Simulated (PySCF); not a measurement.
PySCF job for CH6AlOP, SMILES [CH3][Al]([OH])[PH2], PBE/def2-TZVP. The structure is a stationary point at r2SCAN-D4/def2-SVP. The values are those of a single conformer.

```python
import numpy as np
from pyscf import gto, scf, dft, lo
from pyscf.data import radii
from pyscf.prop.polarizability import rks as pol

mol = gto.M(
    atom='''
    Al    0.28311456   -0.25610365    0.27409067
    C     2.13095710   -0.51716782   -0.26961231
    H     2.20155169   -1.25754333   -1.08593961
    H     2.74575776   -0.89007491    0.56568598
    H     2.59185532    0.41032657   -0.64925667
    O    -0.19920280   -0.97832339    1.74602331
    H    -1.06930450   -0.95354635    2.15210855
    P    -1.21714078    1.08279196   -0.92782104
    H    -2.30061882    0.15773972   -0.79561050
    H    -0.78473917    0.55016056   -2.18336356
    ''',
    basis='def2-TZVP',
    charge=0,
    spin=0,
    max_memory=1600,
    verbose=4,
)
mf = dft.RKS(mol, xc='pbe').density_fit(auxbasis='def2-universal-jkfit')
mf.grids.level = 3
mf.conv_tol = 1e-10
mf.max_cycle = 100
mf.kernel()
mf.analyze()

# [left out here: the lines that compute and print the populations, bond orders, multipoles, ESP charges and polarizability]
```

Output:

```
PySCF version 2.14.0

[INPUT] verbose = 4
[INPUT] num. atoms = 10
[INPUT] num. electrons = 48
[INPUT] charge = 0
[INPUT] spin (= nelec alpha-beta = 2S) = 0
[INPUT] symmetry False subgroup None
[INPUT] Mole.unit = angstrom
[INPUT] Symbol           X                Y                Z      unit          X                Y                Z       unit  Magmom
[INPUT]  1 Al     0.283114560000  -0.256103650000   0.274090670000 AA    0.535008980277  -0.483965758001   0.517956299599 Bohr   0.0
[INPUT]  2 C      2.130957100000  -0.517167820000  -0.269612310000 AA    4.026925302197  -0.977305540238  -0.509493425711 Bohr   0.0
[INPUT]  3 H      2.201551690000  -1.257543330000  -1.085939610000 AA    4.160329743173  -2.376412483474  -2.052128450717 Bohr   0.0
[INPUT]  4 H      2.745757760000  -0.890074910000   0.565685980000 AA    5.188730170799  -1.681997810247   1.068991574706 Bohr   0.0
[INPUT]  5 H      2.591855320000   0.410326570000  -0.649256670000 AA    4.897896709297   0.775404838932  -1.226917290847 Bohr   0.0
[INPUT]  6 O     -0.199202800000  -0.978323390000   1.746023310000 AA   -0.376438735247  -1.848763268356   3.299505863007 Bohr   0.0
[INPUT]  7 H     -1.069304500000  -0.953546350000   2.152108550000 AA   -2.020692648765  -1.801941448579   4.066895749835 Bohr   0.0
[INPUT]  8 P     -1.217140780000   1.082791960000  -0.927821040000 AA   -2.300062729239   2.046180254281  -1.753327658209 Bohr   0.0
[INPUT]  9 H     -2.300618820000   0.157739720000  -0.795610500000 AA   -4.347539486820   0.298084869766  -1.503485946828 Bohr   0.0
[INPUT] 10 H     -0.784739170000   0.550160560000  -2.183363560000 AA   -1.482942110519   1.039652782937  -4.125959158755 Bohr   0.0

nuclear repulsion = 194.625848541858
number of shells = 72
number of NR pGTOs = 266
number of NR cGTOs = 172
basis = def2-TZVP
ecp = {}


[settings echo left out]
init E= -700.338319822349
  HOMO = -0.276587982060327  LUMO = -0.0783499769101684  gap/eV = 5.39433
cycle= 1 E= -700.204866842221  delta_E= 0.133  |g|= 1.06  |ddm|= 2.35
  HOMO = -0.0766192920808545  LUMO = -0.00219795550219734  gap/eV = 2.02511
cycle= 2 E= -698.550492598071  delta_E= 1.65  |g|= 2.76  |ddm|=  2.8
  HOMO = -0.180426973213443  LUMO = -0.0375520822173386  gap/eV = 3.88782
cycle= 3 E= -700.375687140916  delta_E= -1.83  |g|= 0.425  |ddm|= 2.48
  HOMO = -0.227400474443165  LUMO = -0.0449187706552205  gap/eV = 4.96558
cycle= 4 E= -700.41595100125  delta_E= -0.0403  |g|= 0.224  |ddm|= 0.513
  HOMO = -0.224225870474438  LUMO = -0.0454768176751812  gap/eV = 4.86401
cycle= 5 E= -700.427226272361  delta_E= -0.0113  |g|= 0.0498  |ddm|= 0.167
  HOMO = -0.217261437885156  LUMO = -0.0427129039360303  gap/eV = 4.74971
cycle= 6 E= -700.427947551622  delta_E= -0.000721  |g|= 0.0214  |ddm|= 0.0693
  HOMO = -0.218536190291772  LUMO = -0.0428465563369925  gap/eV = 4.78076
cycle= 7 E= -700.428047328183  delta_E= -9.98e-05  |g|= 0.00566  |ddm|= 0.0201
  HOMO = -0.218388342955919  LUMO = -0.0431649734969766  gap/eV = 4.76807
cycle= 8 E= -700.428055432907  delta_E= -8.1e-06  |g|= 0.00197  |ddm|= 0.00668
  HOMO = -0.218420979616091  LUMO = -0.0430635264022783  gap/eV = 4.77172
cycle= 9 E= -700.428056731419  delta_E= -1.3e-06  |g|= 0.000333  |ddm|= 0.00206
  HOMO = -0.218447925132153  LUMO = -0.0430903615909717  gap/eV = 4.77172
cycle= 10 E= -700.42805674955  delta_E= -1.81e-08  |g|= 0.000169  |ddm|= 0.000431
  HOMO = -0.218436096997337  LUMO = -0.043079262599018  gap/eV = 4.77170
cycle= 11 E= -700.428056759631  delta_E= -1.01e-08  |g|= 4.2e-05  |ddm|= 0.000216
  HOMO = -0.218434229308038  LUMO = -0.0430801950923803  gap/eV = 4.77163
cycle= 12 E= -700.428056760279  delta_E= -6.48e-10  |g|= 4.35e-06  |ddm|= 4.7e-05
  HOMO = -0.218433751361694  LUMO = -0.0430799144072738  gap/eV = 4.77162
cycle= 13 E= -700.428056760278  delta_E= 1.25e-12  |g|= 4.12e-06  |ddm|= 6.9e-06
  HOMO = -0.21843450832769  LUMO = -0.043080171221736  gap/eV = 4.77163
Extra cycle  E= -700.428056760269  delta_E= 8.75e-12  |g|= 6.39e-06  |ddm|= 8.35e-06
converged SCF energy = -700.428056760269
**** SCF Summaries ****
Total Energy =                        -700.428056760269214
Nuclear Repulsion Energy =             194.625848541858289
One-electron Energy =                -1356.214564503176462
Two-electron Energy =                  461.160659201048873
Two-electron Coulomb Energy =          518.911727821864361
DFT Exchange-Correlation Energy =      -57.751068620815481
HOMO-LUMO gap [eV] =                     4.771634557271311
**** MO energy ****
MO #1   energy= -76.2802074972225  occ= 2
MO #2   energy= -55.3617218666586  occ= 2
MO #3   energy= -18.7334219252176  occ= 2
MO #4   energy= -9.86177636908188  occ= 2
MO #5   energy= -6.28578183298684  occ= 2
MO #6   energy= -4.50278847201822  occ= 2
MO #7   energy= -4.50062265417168  occ= 2
MO #8   energy= -4.49835737143891  occ= 2
MO #9   energy= -3.92234946323646  occ= 2
MO #10  energy= -2.5298523969695   occ= 2
MO #11  energy= -2.5227672910772   occ= 2
MO #12  energy= -2.52020558273671  occ= 2
[...]
pop of  0 Al 1s           1.99997
pop of  0 Al 2s           1.99941
pop of  0 Al 3s           0.84087
pop of  0 Al 4s           0.00360
pop of  0 Al 5s           0.00022
pop of  0 Al 2px          1.99974
pop of  0 Al 2py          1.99968
pop of  0 Al 2pz          1.99972
pop of  0 Al 3px          0.53043
pop of  0 Al 3py          0.34886
pop of  0 Al 3pz          0.36196
pop of  0 Al 4px          0.00690
pop of  0 Al 4py          0.00533
pop of  0 Al 4pz          0.00621
pop of  0 Al 5px          0.00045
pop of  0 Al 5py          0.00062
pop of  0 Al 5pz          0.00042
pop of  0 Al 6px          0.00029
pop of  0 Al 6py          0.00020
pop of  0 Al 6pz          0.00041
pop of  0 Al 3dxy         0.00479
pop of  0 Al 3dyz         0.00603
pop of  0 Al 3dz^2        0.00850
pop of  0 Al 3dxz         0.00753
pop of  0 Al 3dx2-y2      0.00399
pop of  0 Al 4dxy         0.00120
pop of  0 Al 4dyz         0.00069
pop of  0 Al 4dz^2        0.00109
pop of  0 Al 4dxz         0.00139
pop of  0 Al 4dx2-y2      0.00071
pop of  0 Al 4f-3         0.00021
pop of  0 Al 4f-2         0.00077
pop of  0 Al 4f-1         0.00012
pop of  0 Al 4f+0         0.00059
pop of  0 Al 4f+1         0.00037
pop of  0 Al 4f+2         0.00078
pop of  0 Al 4f+3         0.00041
pop of  1 C 1s            1.99985
pop of  1 C 2s            1.09369
pop of  1 C 3s            0.00126
pop of  1 C 4s            0.00303
pop of  1 C 5s            0.00029
pop of  1 C 2px           1.27883
pop of  1 C 2py           1.12856
pop of  1 C 2pz           1.14446
pop of  1 C 3px           0.00232
pop of  1 C 3py           0.00096
pop of  1 C 3pz           0.00108
pop of  1 C 4px           0.00025
pop of  1 C 4py           0.00013
pop of  1 C 4pz           0.00025
pop of  1 C 3dxy          0.00022
pop of  1 C 3dyz          0.00076
pop of  1 C 3dz^2         0.00043
pop of  1 C 3dxz          0.00034
pop of  1 C 3dx2-y2       0.00058
pop of  1 C 4dxy          0.00039
pop of  1 C 4dyz          0.00023
pop of  1 C 4dz^2         0.00009
pop of  1 C 4dxz          0.00038
pop of  1 C 4dx2-y2       0.00015
pop of  1 C 4f-3          0.00001
pop of  1 C 4f-2          0.00027
pop of  1 C 4f-1          0.00044
pop of  1 C 4f+0          0.00003
pop of  1 C 4f+1          0.00020
pop of  1 C 4f+2          0.00063
pop of  1 C 4f+3          0.00034
pop of  2 H 1s            0.85712
pop of  2 H 2s            0.00335
pop of  2 H 3s            0.00216
pop of  2 H 2px           0.00026
pop of  2 H 2py           0.00024
pop of  2 H 2pz           0.00028
pop of  3 H 1s            0.85532
pop of  3 H 2s            0.00380
pop of  3 H 3s            0.00229
pop of  3 H 2px           0.00029
pop of  3 H 2py           0.00009
pop of  3 H 2pz           0.00035
pop of  4 H 1s            0.85890
pop of  4 H 2s            0.00341
pop of  4 H 3s            0.00218
pop of  4 H 2px           0.00029
pop of  4 H 2py           0.00037
pop of  4 H 2pz           0.00011
pop of  5 O 1s            1.99993
pop of  5 O 2s            1.63019
pop of  5 O 3s            0.00202
pop of  5 O 4s            0.00076
pop of  5 O 5s            0.00008
pop of  5 O 2px           1.55093
pop of  5 O 2py           1.82293
pop of  5 O 2pz           1.71157
pop of  5 O 3px           0.00313
pop of  5 O 3py           0.00510
pop of  5 O 3pz           0.00527
pop of  5 O 4px           0.00021
pop of  5 O 4py           0.00026
pop of  5 O 4pz           0.00052
pop of  5 O 3dxy          0.00093
pop of  5 O 3dyz          0.00146
pop of  5 O 3dz^2         0.00164
pop of  5 O 3dxz          0.00158
pop of  5 O 3dx2-y2       0.00251
pop of  5 O 4dxy          0.00009
pop of  5 O 4dyz          0.00026
pop of  5 O 4dz^2         0.00026
pop of  5 O 4dxz          0.00014
pop of  5 O 4dx2-y2       0.00014
pop of  5 O 4f-3          0.00005
pop of  5 O 4f-2          0.00011
pop of  5 O 4f-1          0.00008
pop of  5 O 4f+0          0.00017
pop of  5 O 4f+1          0.00015
pop of  5 O 4f+2          0.00033
pop of  5 O 4f+3          0.00019
pop of  6 H 1s            0.63960
pop of  6 H 2s            0.00565
pop of  6 H 3s            0.00611
pop of  6 H 2px           0.00090
pop of  6 H 2py           0.00156
pop of  6 H 2pz           0.00123
pop of  7 P 1s            1.99997
pop of  7 P 2s            1.99821
pop of  7 P 3s            1.60251
pop of  7 P 4s            0.00249
pop of  7 P 5s            0.00028
pop of  7 P 2px           1.99976
pop of  7 P 2py           1.99979
pop of  7 P 2pz           1.99976
pop of  7 P 3px           1.09006
pop of  7 P 3py           1.46863
pop of  7 P 3pz           1.06805
pop of  7 P 4px           0.00602
pop of  7 P 4py           0.00196
pop of  7 P 4pz           0.00558
pop of  7 P 5px           0.00056
pop of  7 P 5py           0.00064
pop of  7 P 5pz           0.00039
pop of  7 P 6px           0.00009
pop of  7 P 6py           0.00021
pop of  7 P 6pz           0.00007
pop of  7 P 3dxy          0.01016
pop of  7 P 3dyz          0.00662
pop of  7 P 3dz^2         0.00412
pop of  7 P 3dxz          0.00302
pop of  7 P 3dx2-y2       0.00312
pop of  7 P 4dxy          0.00080
pop of  7 P 4dyz          0.00022
pop of  7 P 4dz^2         0.00133
pop of  7 P 4dxz          0.00021
pop of  7 P 4dx2-y2       0.00040
pop of  7 P 4f-3          0.00041
pop of  7 P 4f-2          0.00003
pop of  7 P 4f-1          0.00007
pop of  7 P 4f+0          0.00027
pop of  7 P 4f+1          0.00038
pop of  7 P 4f+2          0.00004
pop of  7 P 4f+3          0.00003
pop of  8 H 1s            0.95695
pop of  8 H 2s            0.00425
pop of  8 H 3s            0.00103
pop of  8 H 2px           0.00191
pop of  8 H 2py           0.00178
pop of  8 H 2pz           0.00019
pop of  9 H 1s            0.95473
pop of  9 H 2s            0.00416
pop of  9 H 3s            0.00103
pop of  9 H 2px           0.00043
pop of  9 H 2py           0.00099
pop of  9 H 2pz           0.00252
 [note: PySCF takes these on meta-Lowdin orbitals]
 ** Mulliken atomic charges  **
charge of    0Al =      0.85555
charge of    1C =     -0.66043
charge of    2H =      0.13658
charge of    3H =      0.13785
charge of    4H =      0.13475
charge of    5O =     -0.74299
charge of    6H =      0.34495
charge of    7P =     -0.27628
charge of    8H =      0.03389
charge of    9H =      0.03614
Dipole moment(X, Y, Z, Debye): -0.31003, -0.50113, -0.09276
Mulliken charges [ 0.4814 -0.5665  0.1372  0.1489  0.1408 -0.4949  0.3    -0.3107  0.0798
  0.084 ] spin [0. 0. 0. 0. 0. 0. 0. 0. 0. 0.]
lowdin charges [-0.1252 -0.495   0.1439  0.1446  0.1417 -0.1113  0.1736  0.0443  0.0396
  0.0438] spin [0. 0. 0. 0. 0. 0. 0. 0. 0. 0.]
meta_lowdin charges [ 0.8555 -0.6604  0.1366  0.1379  0.1347 -0.743   0.345  -0.2763  0.0339
  0.0361] spin [0. 0. 0. 0. 0. 0. 0. 0. 0. 0.]
IAO charges [ 0.9765 -0.8214  0.1644  0.1661  0.1629 -0.7887  0.3615 -0.2443  0.0103
  0.0128] spin [0. 0. 0. 0. 0. 0. 0. 0. 0. 0.]
bond order Al1-C2: Mayer 0.984, Wiberg (Lowdin) 1.196
bond order Al1-H3: Mayer 0.028, Wiberg (Lowdin) 0.118
bond order C2-H3: Mayer 0.936, Wiberg (Lowdin) 0.882
bond order Al1-H4: Mayer 0.013, Wiberg (Lowdin) 0.113
bond order C2-H4: Mayer 0.942, Wiberg (Lowdin) 0.884
bond order Al1-H5: Mayer 0.020, Wiberg (Lowdin) 0.114
bond order C2-H5: Mayer 0.940, Wiberg (Lowdin) 0.886
bond order Al1-O6: Mayer 1.234, Wiberg (Lowdin) 1.715
bond order Al1-H7: Mayer 0.030, Wiberg (Lowdin) 0.110
bond order O6-H7: Mayer 0.889, Wiberg (Lowdin) 1.026
bond order Al1-P8: Mayer 1.057, Wiberg (Lowdin) 1.412
bond order Al1-H9: Mayer 0.028, Wiberg (Lowdin) 0.113
bond order P8-H9: Mayer 0.931, Wiberg (Lowdin) 0.945
bond order Al1-H10: Mayer 0.029, Wiberg (Lowdin) 0.118
bond order P8-H10: Mayer 0.931, Wiberg (Lowdin) 0.940
dipole / D [-0.31   -0.5011 -0.0928] traceless quadrupole (Buckingham) / D A [[ 2.2443  5.3094 -5.0719]
 [ 5.3094 -3.1193  4.4041]
 [-5.0719  4.4041  0.875 ]]
ESP charges [ 0.7464 -0.449   0.0738  0.118   0.0907 -0.7464  0.4028 -0.3459  0.0511
  0.0585]
Isotropic polarizability 71.9819816187
Polarizability anisotropy 12.9969679384
 [note: PySCF takes this from the diagonal elements alone, so it depends on the axes; the off-diagonal elements are large here (xy -10.71, xz 3.40, yz -8.44 bohr^3) and the true anisotropy is much larger]
```

Self-consistency was reached.

Cost: roughly 100 core-seconds.
